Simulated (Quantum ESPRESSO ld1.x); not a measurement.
Results of a calculation; reference values are marked as such.
U XLIV, configuration [Kr] 4d10 4f3.

Code: ld1.x of Quantum ESPRESSO 7.5. Model: scalar-relativistic Kohn-Sham, LDA (Slater exchange, Perdew-Zunger correlation), spin-polarised, spherical densities, point nucleus; open shells are filled with parallel spins first.

Energy parts (hartree):
| part | energy |
|---|---|
| total | -26827.381 |
| kinetic | 31777.104 |
| electron-nucleus | -64595.799 |
| Hartree | 6373.011 |
| exchange-correlation | -381.697 |

Orbitals (lengths in bohr, moments of r in powers of bohr; <r^-3> diverges for s and p1/2):
| orbital | occ. | eigenvalue (hartree) | <r^4> | <r^2> | <r^-3> |
|---|---|---|---|---|---|
| 1s up | 1 | -4331.59 | 1.955e-07 | 0.0002615 | - |
| 1s down | 1 | -4331.59 | 1.955e-07 | 0.0002615 | - |
| 2s up | 1 | -864.942 | 0.00002678 | 0.003908 | - |
| 2s down | 1 | -864.931 | 0.00002678 | 0.003908 | - |
| 2p up | 3 | -729.836 | 0.00002442 | 0.003498 | 47500 |
| 2p down | 3 | -729.826 | 0.00002441 | 0.003497 | 47510 |
| 3s up | 1 | -268.195 | 0.0009242 | 0.02481 | - |
| 3s down | 1 | -268.005 | 0.0009227 | 0.02479 | - |
| 3p up | 3 | -230.588 | 0.001092 | 0.02651 | 11670 |
| 3p down | 3 | -230.389 | 0.001090 | 0.02648 | 11680 |
| 3d up | 5 | -198.377 | 0.0008324 | 0.02198 | 1296 |
| 3d down | 5 | -198.219 | 0.0008300 | 0.02195 | 1298 |
| 4s up | 1 | -112.307 | 0.01537 | 0.1047 | - |
| 4s down | 1 | -112.054 | 0.01541 | 0.1048 | - |
| 4p up | 3 | -99.1262 | 0.01972 | 0.1179 | 3575 |
| 4p down | 3 | -98.8916 | 0.01979 | 0.1181 | 3564 |
| 4d up | 5 | -86.5346 | 0.02142 | 0.1206 | 383.1 |
| 4d down | 5 | -86.3012 | 0.02152 | 0.1209 | 381.7 |
| 4f up | 3 | -74.4250 | 0.01709 | 0.1038 | 93.54 |
| 4f down | 0 | -74.1485 | 0.01722 | 0.1042 | 93.35 |

The highest occupied level is 4f up at -2025.2 eV. Summed over all electrons, <r^2> = 2.894 bohr^2, which gives a Langevin (diamagnetic) susceptibility term of -2.29 x 10^-6 cm^3/mol. For comparison, the ionisation energy in NIST's Atomic Spectra Database is 2070 eV (theoretical). In exact Kohn-Sham theory the highest level is minus the ionisation energy; the functional's error, spin-orbit coupling or QED terms that a run lacks, the filling of open shells and the uncertainty of a tabulated value can all part the two.

Beside tabulated values, note that scalar-relativistic runs lack spin-orbit coupling.

The calculation behind this took 0.86 s of wall time on one thread (processor not recorded).
